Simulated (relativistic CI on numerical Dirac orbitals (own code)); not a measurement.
Computed by Dirac-Coulomb-Breit CI, orbitals from a KLI potential per configuration, model QED, unscaled Slater integrals (own radial code, finite nucleus).

The strongest absorption lines from the ground level of an ion, among the configurations computed and to levels below about 10300 eV (vacuum wavelength in nm, gf): 0.15890 (0.4), 0.18329 (0.069), 0.20315 (1.6), 0.20819 (0.16), 0.25172 (0.52), 0.54584 (0.88), 1.5316 (0.55), 3.2013 (0.016).

Which ion is it?
A. Ds⁹²⁺
B. Lr⁸⁷⁺
C. Ts⁹⁹⁺
D. Lr⁸⁵⁺

D. Lr⁸⁵⁺ has 18 electrons and the ground level 3s2 3p6 1S_0; the strongest line goes to 3s2 3p5 4d 1P°_1. The pattern of lines fixes the number of electrons, and along that sequence the line energies rise steadily with the charge (about as its square where n changes within one kind of shell, about linearly where n is kept but much faster in heavy ions where fine structure, which grows about as Z⁴, sets the gap, and irregularly where shells cross), which fixes Z. Configurations outside the model, such as inner-shell arrays, can give stronger lines. At this charge energies of transitions that change n are usually good to better than 1 %, and those within a shell (Δn = 0) to a few per cent.

LS names give the leading component of a level, which can be under half, so a name can repeat, a term be missing and a line seem to break the LS rules.

Timing: the run behind this needed 1.4 s (wall time) on one thread of Arm Neoverse V2. The host was shared, so the time is rough.
